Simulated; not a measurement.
The numbers below are computed, except where a source is named.
Og, configuration [Rn] 5f14 6d10 7s2 7p6 (a chosen configuration; the ground configuration is not known). Level of theory: Dirac Kohn-Sham, PBE, spin-unpolarised, spherical densities, finite nucleus; Fermi nuclear charge, rms radius 6.14 fm (a radial shooting solver on a logarithmic mesh with Libxc functionals).

X-ray form factor f0, the Fourier transform of the density (f0(0) = 118):

| sin(theta)/lambda (1/angstrom) | f0 (electrons) |
|---|---|
| 0.05 | 116.263 |
| 0.1 | 111.869 |
| 0.15 | 106.321 |
| 0.2 | 100.623 |
| 0.25 | 95.170 |
| 0.3 | 90.065 |
| 0.4 | 80.922 |
| 0.5 | 73.099 |
| 0.6 | 66.417 |
| 0.8 | 55.735 |
| 1 | 47.719 |
| 1.25 | 40.366 |
| 1.5 | 35.004 |
| 2 | 27.210 |

The calculation behind this took 0.22 s on one thread (processor not recorded).
